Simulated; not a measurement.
Born–Oppenheimer molecular dynamics of CH$_{3}$OSi$_{2}$ (7 atoms, charge -1, multiplicity 1). It starts from a relaxed structure.

Method: RKS PBE0/6-31G.

```json
{"ensemble": "NVE (velocity Verlet)", "time step": "0.5 fs", "steps asked": "400", "starting velocities drawn for": "100 K", "seed": "607700"}
```

Frames 5 fs apart, positions in Å.

Velocities at 5 fs (Å/ps):

```
C 2.45 2.36 -0.17
Si -2.56 -0.51 -0.05
Si 1.41 0.83 1.00
O -0.30 -1.97 -1.12
H 1.58 -15.44 -6.03
H 3.68 2.27 6.04
H 2.56 7.26 -6.74
```

```xyz
7
Properties=species:S:1:pos:R:3 time_fs=5 energy_less_start_eV=0.015 T=77
C -0.999 1.522 -0.296
Si -0.098 0.474 0.800
Si -0.064 -1.902 0.700
O 1.625 -2.303 0.253
H -1.167 2.595 -0.108
H -1.452 1.212 -1.243
H 2.133 -1.564 -0.146
7
Properties=species:S:1:pos:R:3 time_fs=10 energy_less_start_eV=0.017 T=74
C -0.989 1.532 -0.301
Si -0.110 0.471 0.801
Si -0.058 -1.898 0.706
O 1.627 -2.308 0.245
H -1.154 2.581 -0.102
H -1.433 1.200 -1.234
H 2.122 -1.586 -0.155
7
Properties=species:S:1:pos:R:3 time_fs=15 energy_less_start_eV=0.025 T=63
C -0.985 1.541 -0.310
Si -0.119 0.467 0.804
Si -0.053 -1.896 0.712
O 1.627 -2.314 0.238
H -1.134 2.613 -0.064
H -1.412 1.183 -1.255
H 2.155 -1.593 -0.188
7
Properties=species:S:1:pos:R:3 time_fs=20 energy_less_start_eV=0.026 T=60
C -0.983 1.552 -0.320
Si -0.127 0.463 0.807
Si -0.050 -1.895 0.718
O 1.630 -2.315 0.230
H -1.117 2.583 -0.065
H -1.383 1.226 -1.268
H 2.162 -1.646 -0.199
7
Properties=species:S:1:pos:R:3 time_fs=25 energy_less_start_eV=0.034 T=48
C -0.976 1.553 -0.323
Si -0.135 0.461 0.810
Si -0.046 -1.895 0.725
O 1.630 -2.319 0.223
H -1.125 2.634 -0.072
H -1.371 1.290 -1.321
H 2.191 -1.646 -0.238
7
Properties=species:S:1:pos:R:3 time_fs=30 energy_less_start_eV=0.041 T=38
C -0.971 1.560 -0.327
Si -0.143 0.462 0.810
Si -0.042 -1.897 0.730
O 1.632 -2.321 0.216
H -1.117 2.589 -0.087
H -1.332 1.341 -1.321
H 2.160 -1.667 -0.247
7
Properties=species:S:1:pos:R:3 time_fs=35 energy_less_start_eV=0.033 T=50
C -0.963 1.563 -0.329
Si -0.152 0.464 0.809
Si -0.036 -1.900 0.735
O 1.631 -2.325 0.211
H -1.112 2.640 -0.042
H -1.297 1.318 -1.352
H 2.139 -1.638 -0.277
7
Properties=species:S:1:pos:R:3 time_fs=40 energy_less_start_eV=0.039 T=41
C -0.955 1.576 -0.331
Si -0.161 0.466 0.807
Si -0.032 -1.904 0.740
O 1.631 -2.326 0.206
H -1.103 2.583 -0.036
H -1.256 1.295 -1.325
H 2.094 -1.630 -0.288
7
Properties=species:S:1:pos:R:3 time_fs=45 energy_less_start_eV=0.038 T=42
C -0.942 1.578 -0.328
Si -0.168 0.467 0.805
Si -0.028 -1.909 0.745
O 1.632 -2.326 0.202
H -1.130 2.647 -0.040
H -1.252 1.290 -1.345
H 2.074 -1.625 -0.306
7
Properties=species:S:1:pos:R:3 time_fs=50 energy_less_start_eV=0.039 T=40
C -0.932 1.589 -0.328
Si -0.174 0.467 0.805
Si -0.027 -1.914 0.750
O 1.633 -2.324 0.197
H -1.143 2.606 -0.097
H -1.255 1.324 -1.326
H 2.084 -1.629 -0.331
7
Properties=species:S:1:pos:R:3 time_fs=55 energy_less_start_eV=0.039 T=40
C -0.924 1.596 -0.334
Si -0.179 0.464 0.806
Si -0.026 -1.918 0.756
O 1.635 -2.318 0.191
H -1.147 2.668 -0.094
H -1.268 1.326 -1.343
H 2.094 -1.662 -0.339
7
Properties=species:S:1:pos:R:3 time_fs=60 energy_less_start_eV=0.036 T=44
C -0.924 1.611 -0.344
Si -0.182 0.460 0.808
Si -0.026 -1.922 0.761
O 1.635 -2.314 0.187
H -1.097 2.631 -0.077
H -1.265 1.317 -1.333
H 2.123 -1.657 -0.369
```

Of the whole run (200 fs, mean temperature of the second half 47 K): The conserved energy stayed within 0.1 meV per atom of its start (net change 0.089 meV per atom), so the integration is sound. Over the second half the temperature averaged 0.47 of the 100 K drawn at the start: a run that starts near a minimum puts about half its kinetic energy into the potential. A run of 0.2 ps of so small a system gives no equilibrium averages. Limits of this set-up: no polarisation functions, an anion without diffuse functions.

The run took 7.5 min on 1 thread of Arm Neoverse V2, on a shared host, peak memory 0.093 GiB.
